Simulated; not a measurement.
The lutetium ion Lu+, configuration [Xe] 4f14 6s2.

Method: Dirac Kohn-Sham, LDA (Slater exchange, Perdew-Wang correlation), spin-unpolarised, spherical densities, finite nucleus; Fermi nuclear charge, rms radius 5.37 fm; computed with a radial shooting solver on a logarithmic mesh with Libxc functionals.

Energy parts (eV):
total: -396474.12
kinetic: 441688.43
electron-nucleus: -985438.16
Hartree: 155246.41
exchange-correlation: -7970.80

Orbitals (lengths in bohr, moments of r in powers of bohr; r(max) is where P^2 peaks):
| orbital | occ. | eigenvalue (eV) | r(max) | <r^4> |
|---|---|---|---|---|
| 1s1/2 | 2 | -63097.63 | 0.01214 | 7.093e-07 |
| 2s1/2 | 2 | -10743.32 | 0.06955 | 0.0001079 |
| 2p1/2 | 2 | -10260.03 | 0.05193 | 0.00006541 |
| 2p3/2 | 4 | -9143.804 | 0.05846 | 0.00009211 |
| 3s1/2 | 2 | -2440.883 | 0.1962 | 0.004040 |
| 3p1/2 | 2 | -2226.140 | 0.1839 | 0.003589 |
| 3p3/2 | 4 | -1988.130 | 0.1975 | 0.004629 |
| 3d3/2 | 4 | -1621.529 | 0.1551 | 0.003192 |
| 3d5/2 | 6 | -1569.514 | 0.1589 | 0.003451 |
| 4s1/2 | 2 | -492.3619 | 0.4467 | 0.09746 |
| 4p1/2 | 2 | -404.8703 | 0.4474 | 0.1080 |
| 4p3/2 | 4 | -350.5015 | 0.4763 | 0.1403 |
| 4d3/2 | 4 | -206.2032 | 0.4757 | 0.1895 |
| 4d5/2 | 6 | -196.2776 | 0.4851 | 0.2063 |
| 4f5/2 | 6 | -19.5838 | 0.4651 | 1.334 |
| 4f7/2 | 8 | -18.0557 | 0.4706 | 1.509 |
| 5s1/2 | 2 | -70.0442 | 1.043 | 3.548 |
| 5p1/2 | 2 | -45.6789 | 1.132 | 5.955 |
| 5p3/2 | 4 | -38.6492 | 1.221 | 8.330 |
| 5d3/2 | 0 | -9.7396 | 1.719 | 78.22 |
| 5d5/2 | 0 | -9.2900 | 1.776 | 89.02 |
| 6s1/2 | 2 | -11.2805 | 2.840 | 208.2 |
| 6p1/2 | 0 | -7.1459 | 3.474 | 486.7 |
| 6p3/2 | 0 | -6.4955 | 3.734 | 626.3 |

The highest occupied level is 6s1/2 at -11.280 eV. Summed over all electrons, <r^2> = 56.10 bohr^2, which gives a Langevin (diamagnetic) susceptibility term of -44.4 x 10^-6 cm^3/mol. The density falls to 0.001 e/bohr^3 at r = 4.61 bohr. For comparison, the ionisation energy in NIST's Atomic Spectra Database is 14.13 eV (semi-empirical). In exact Kohn-Sham theory the highest level is minus the ionisation energy, but local and semilocal functionals leave it too shallow, through self-interaction and a potential that decays too fast; potentials with the right tail come closer. The electron density at the nucleus is 1.107e+06 e/bohr^3.

Run time: the calculation behind this took 0.24 s of wall time on one thread (processor not recorded).
